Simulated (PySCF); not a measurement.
Molfile (atoms numbered from 1):
```
C9H18Ge
     RDKit          3D

 28 28  0  0  0  0  0  0  0  0999 V2000
    1.5237    2.3218    0.2695 C   0  0  0  0  0  0  0  0  0  0  0  0
    0.4900    1.4888    0.1399 C   0  0  0  0  0  0  0  0  0  0  0  0
    0.3104    0.4996   -0.9682 C   0  0  0  0  0  0  0  0  0  0  0  0
    0.4093   -0.9840   -0.5584 C   0  0  0  0  0  0  0  0  0  0  0  0
    1.7986   -1.3020   -0.0090 C   0  0  0  0  0  0  0  0  0  0  0  0
    0.1199   -1.8485   -1.7844 C   0  0  0  0  0  0  0  0  0  0  0  0
   -0.9343   -1.4115    0.8421 Ge  0  0  0  0  0  4  0  0  0  0  0  0
   -2.8322   -1.2617    0.2901 C   0  0  0  0  0  0  0  0  0  0  0  0
   -2.8369   -2.7925    0.0475 C   0  0  0  0  0  0  0  0  0  0  0  0
   -1.6076   -3.2740    0.8580 C   0  0  0  0  0  0  0  0  0  0  0  0
    1.5953    3.0213    1.1067 H   0  0  0  0  0  0  0  0  0  0  0  0
    2.3369    2.3364   -0.4637 H   0  0  0  0  0  0  0  0  0  0  0  0
   -0.2999    1.5160    0.9021 H   0  0  0  0  0  0  0  0  0  0  0  0
   -0.6761    0.6651   -1.4380 H   0  0  0  0  0  0  0  0  0  0  0  0
    1.0647    0.6899   -1.7547 H   0  0  0  0  0  0  0  0  0  0  0  0
    2.0451   -0.6836    0.8676 H   0  0  0  0  0  0  0  0  0  0  0  0
    2.5698   -1.1085   -0.7766 H   0  0  0  0  0  0  0  0  0  0  0  0
    1.8853   -2.3608    0.2840 H   0  0  0  0  0  0  0  0  0  0  0  0
   -0.8821   -1.6536   -2.1993 H   0  0  0  0  0  0  0  0  0  0  0  0
    0.8521   -1.6360   -2.5835 H   0  0  0  0  0  0  0  0  0  0  0  0
    0.1877   -2.9230   -1.5537 H   0  0  0  0  0  0  0  0  0  0  0  0
   -0.5230   -0.8038    2.2039 H   0  0  0  0  0  0  0  0  0  0  0  0
   -3.4658   -0.9706    1.1422 H   0  0  0  0  0  0  0  0  0  0  0  0
   -3.1123   -0.6374   -0.5710 H   0  0  0  0  0  0  0  0  0  0  0  0
   -3.7825   -3.2915    0.3201 H   0  0  0  0  0  0  0  0  0  0  0  0
   -2.6755   -2.9981   -1.0232 H   0  0  0  0  0  0  0  0  0  0  0  0
   -1.8754   -3.5696    1.8846 H   0  0  0  0  0  0  0  0  0  0  0  0
   -1.0235   -4.0906    0.4101 H   0  0  0  0  0  0  0  0  0  0  0  0
  1  2  2  0
  2  3  1  0
  3  4  1  0
  4  5  1  0
  4  6  1  0
  4  7  1  0
  7  8  1  0
  8  9  1  0
  9 10  1  0
 10  7  1  0
  1 11  1  0
  1 12  1  0
  2 13  1  0
  3 14  1  0
  3 15  1  0
  5 16  1  0
  5 17  1  0
  5 18  1  0
  6 19  1  0
  6 20  1  0
  6 21  1  0
  7 22  1  0
  8 23  1  0
  8 24  1  0
  9 25  1  0
  9 26  1  0
 10 27  1  0
 10 28  1  0
M  END
```

Geometry: PBE0-D3(BJ)/def2-SVP; GIAO absolute shieldings from PySCF, gas phase, non-relativistic, averaged over equivalent atoms.

At PBE0/pcSseg-1 (284 basis functions, 4.2 min wall time on 1 thread of an AMD EPYC, shared host):
```json
{"atoms": "C2", "σ (ppm)": "38.0"}
{"atoms": "C1", "σ (ppm)": "59.4"}
{"atoms": "C3", "σ (ppm)": "134.5"}
{"atoms": "C4", "σ (ppm)": "157.0"}
{"atoms": "C5/C6", "σ (ppm)": "157.7"}
{"atoms": "C9", "σ (ppm)": "157.9"}
{"atoms": "C8/C10", "σ (ppm)": "167.8"}
{"atoms": "Ge7", "σ (ppm)": "1333.1"}
{"atoms": "H13", "σ (ppm)": "25.38"}
{"atoms": "H11", "σ (ppm)": "25.92"}
{"atoms": "H12", "σ (ppm)": "25.93"}
{"atoms": "H22", "σ (ppm)": "26.20"}
{"atoms": "H25", "σ (ppm)": "29.06"}
{"atoms": "H26", "σ (ppm)": "29.10"}
{"atoms": "H14/H15", "σ (ppm)": "29.21"}
{"atoms": "H23/H27", "σ (ppm)": "29.60"}
{"atoms": "H24/H28", "σ (ppm)": "29.89"}
{"atoms": "H16/H17/H18/H19/H20/H21", "σ (ppm)": "30.12"}
```

Estimate the result of repeating the calculation with B97-2/pcSseg-1.

Results:


```tsv
atoms	σ at B97-2/pcSseg-1	change
C2	40.7	+2.7
C1	62.0	+2.6
C3	134.7	+0.2
C4	155.8	-1.2
C5/C6	157.2	-0.5
C9	156.6	-1.3
C8/C10	166.2	-1.6
Ge7	1323.3	-9.8
H13	25.55	+0.17
H11	26.10	+0.18
H12	26.11	+0.18
H22	26.35	+0.15
H25	29.16	+0.10
H26	29.22	+0.12
H14/H15	29.32	+0.11
H23/H27	29.71	+0.11
H24/H28	29.98	+0.09
H16/H17/H18/H19/H20/H21	30.22	+0.10
```

The largest change is at Ge7 (germanium bonded to 3 C, H, in a 4-membered ring). Cost: 284 basis functions, 3.5 min wall time on 1 thread of an AMD EPYC, shared host. The order of the carbon signals changes between the two levels.

Relativistic effects, spin–orbit coupling among them, are left out; they matter for Ge and for the light atoms bonded to it.
